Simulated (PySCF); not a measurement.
**Correlation energy of Cf⁶¹⁺ (californium, charge +61)**

[Kr] 4d1, 2D determinant. Calculation: PySCF 2.14, in an uncontracted even-tempered set (18 s from 9.5 bohr⁻², ratio 2.5; 14 p from 12 bohr⁻², ratio 2.5; 8 d from 12 bohr⁻², ratio 2.5; 4 f from 50 bohr⁻², ratio 2.7; 3 g from 75 bohr⁻², ratio 2.7); scalar relativity by spin-free X2C-1e. Frozen: [Ar] 3d10; 9 electrons correlated; the 36 highest virtual orbitals of each spin left out.

MP2 pair energies summed by pair of shells (mhartree):

```json
{"pair": "4p-4p", "energy": "-212.56", "share (%)": "71.4"}
{"pair": "4p-4d", "energy": "-35.84", "share (%)": "12.0"}
{"pair": "4s-4p", "energy": "-33.49", "share (%)": "11.2"}
{"pair": "4s-4s", "energy": "-9.15", "share (%)": "3.1"}
{"pair": "4s-4d", "energy": "-6.67", "share (%)": "2.2"}
```

Total MP2 correlation energy: -297.72 mhartree.

At this charge the one-electron X2C treatment keeps the bare 1/r₁₂, with no two-electron picture change or Breit term. The effect here is smaller than on the frozen 1s shell; and a scalar Hamiltonian misses the large spin-orbit splitting of the p shells, which matters for ns² → np² pairs.
